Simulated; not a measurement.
Born–Oppenheimer molecular dynamics of CH₈AlClSi₂ (13 atoms, charge 0, multiplicity 1). It starts from a relaxed structure.

Method: RKS PBE0-D4/STO-3G.

| Property | Result |
| --- | --- |
| ensemble | NVE (velocity Verlet) |
| time step | 0.5 fs |
| steps asked | 150 |
| starting velocities drawn for | 1000 K |
| seed | 842875 |

First frame:

```xyz
13
Properties=species:S:1:pos:R:3
Si -2.174 0.814 0.115
Al -0.052 1.157 0.884
C 1.366 -0.009 0.323
Si 1.244 -1.650 -0.573
Cl 1.458 1.429 -0.975
H -2.796 2.021 -0.382
H -2.260 -0.153 -0.956
H -3.047 0.324 1.159
H 0.335 2.183 1.903
H 2.325 0.095 0.856
H 2.407 -1.891 -1.394
H 0.055 -1.681 -1.388
H 1.159 -2.673 0.444
```

**Question.** What does the run give?

**Answer.** All steps were run.

```json
{
  "steps done": "150",
  "time covered": "75 fs",
  "mean temperature over the second half": "533 K",
  "spread of the potential energy over the second half": "7.9 meV per atom",
  "mean potential energy of the second half above the start": "51.4 meV per atom"
}
```

The conserved energy stayed within 0.55 meV per atom of its start (net change 0.22 meV per atom), so the integration is sound. The temperature averaged 0.53 of the 1000 K drawn at the start: a run that starts near a minimum puts about half its kinetic energy into the potential. A run of 0.075 ps of so small a system gives no equilibrium averages. Limits of this set-up: minimal basis.

**Question.** What happens to the structure?

**Answer.** The same pairs are bonded in the first frame and the last. Pairs count as bonded within 1.25 times the sum of covalent radii (0.12 Å more for H–H). The details hang on the random start.

**Question.** How do temperature and energy run in time?

**Answer.** 
```json
{"time (fs)": "0.0", "T (K)": "1000", "potential energy less start (eV)": "0.000", "conserved less start (meV/atom)": "0.00"}
{"time (fs)": "3.5", "T (K)": "540", "potential energy less start (eV)": "0.661", "conserved less start (meV/atom)": "0.50"}
{"time (fs)": "7.0", "T (K)": "552", "potential energy less start (eV)": "0.639", "conserved less start (meV/atom)": "0.18"}
{"time (fs)": "10.5", "T (K)": "461", "potential energy less start (eV)": "0.772", "conserved less start (meV/atom)": "0.43"}
{"time (fs)": "14.0", "T (K)": "665", "potential energy less start (eV)": "0.479", "conserved less start (meV/atom)": "0.25"}
{"time (fs)": "17.5", "T (K)": "616", "potential energy less start (eV)": "0.549", "conserved less start (meV/atom)": "0.28"}
{"time (fs)": "21.0", "T (K)": "484", "potential energy less start (eV)": "0.739", "conserved less start (meV/atom)": "0.36"}
{"time (fs)": "24.5", "T (K)": "628", "potential energy less start (eV)": "0.531", "conserved less start (meV/atom)": "0.15"}
{"time (fs)": "28.0", "T (K)": "537", "potential energy less start (eV)": "0.664", "conserved less start (meV/atom)": "0.43"}
{"time (fs)": "31.5", "T (K)": "624", "potential energy less start (eV)": "0.538", "conserved less start (meV/atom)": "0.19"}
{"time (fs)": "35.0", "T (K)": "415", "potential energy less start (eV)": "0.837", "conserved less start (meV/atom)": "0.43"}
{"time (fs)": "38.5", "T (K)": "508", "potential energy less start (eV)": "0.703", "conserved less start (meV/atom)": "0.24"}
{"time (fs)": "42.0", "T (K)": "510", "potential energy less start (eV)": "0.701", "conserved less start (meV/atom)": "0.31"}
{"time (fs)": "45.5", "T (K)": "599", "potential energy less start (eV)": "0.575", "conserved less start (meV/atom)": "0.31"}
{"time (fs)": "49.0", "T (K)": "606", "potential energy less start (eV)": "0.564", "conserved less start (meV/atom)": "0.22"}
{"time (fs)": "52.5", "T (K)": "384", "potential energy less start (eV)": "0.881", "conserved less start (meV/atom)": "0.42"}
{"time (fs)": "56.0", "T (K)": "471", "potential energy less start (eV)": "0.756", "conserved less start (meV/atom)": "0.26"}
{"time (fs)": "59.5", "T (K)": "536", "potential energy less start (eV)": "0.664", "conserved less start (meV/atom)": "0.34"}
{"time (fs)": "63.0", "T (K)": "619", "potential energy less start (eV)": "0.546", "conserved less start (meV/atom)": "0.26"}
{"time (fs)": "66.5", "T (K)": "545", "potential energy less start (eV)": "0.651", "conserved less start (meV/atom)": "0.28"}
{"time (fs)": "70.0", "T (K)": "477", "potential energy less start (eV)": "0.748", "conserved less start (meV/atom)": "0.37"}
{"time (fs)": "73.5", "T (K)": "637", "potential energy less start (eV)": "0.518", "conserved less start (meV/atom)": "0.22"}
```

Time of the run: 15 min on 1 thread of Arm Neoverse N1 (shared host), peak memory 0.14 GiB.
